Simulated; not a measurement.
V II, 22 electrons, occupied as [Ar] 3d4 (the NIST ground configuration).

All-electron calculation, Dirac Kohn-Sham, SOGGA, spin-unpolarised, spherical densities, point nucleus; open shells fill j = l - 1/2 first. Program: a radial shooting solver on a logarithmic mesh with Libxc functionals.

Energy parts (hartree):
total: -947.58087
kinetic: 957.73701
electron-nucleus: -2255.93248
Hartree: 394.58945
exchange-correlation: -43.97484

Orbitals (lengths in bohr, moments of r in powers of bohr; <r^-3> diverges for s and p1/2; r(max) is where P^2 peaks):
orbital  occ.  eigenvalue (hartree)   r(max)  <r^-3>      <r>     <r^2>
1s1/2       2             -196.9809  0.04352       -  0.06649  0.005945
2s1/2       2             -22.18537   0.2558       -   0.3083    0.1124
2p1/2       2             -18.72022   0.2065       -   0.2723   0.09148
2p3/2       4             -18.45957   0.2088   304.6   0.2751   0.09322
3s1/2       2              -2.67518   0.8225       -   0.9566     1.058
3p1/2       2              -1.74344   0.8452       -    1.025     1.242
3p3/2       4              -1.71364   0.8521   35.04    1.034     1.264
4s1/2       0              -0.34045    2.706       -    3.213     11.82
3d3/2       4              -0.32478   0.9198   2.297    1.547     3.256
3d5/2       0              -0.32264   0.9227   2.263    1.554     3.287
4p1/2       0              -0.20764    3.423       -    4.099     19.33
4p3/2       0              -0.20603    3.449   1.906    4.126     19.58

The highest occupied level is 3d3/2 at -8.838 eV. The configuration is held as typed, so some empty levels lie below it. The density falls to 0.001 e/bohr^3 at r = 3.68 bohr.

Run time: the calculation behind this needed 0.16 s of wall time on one thread (processor not recorded).
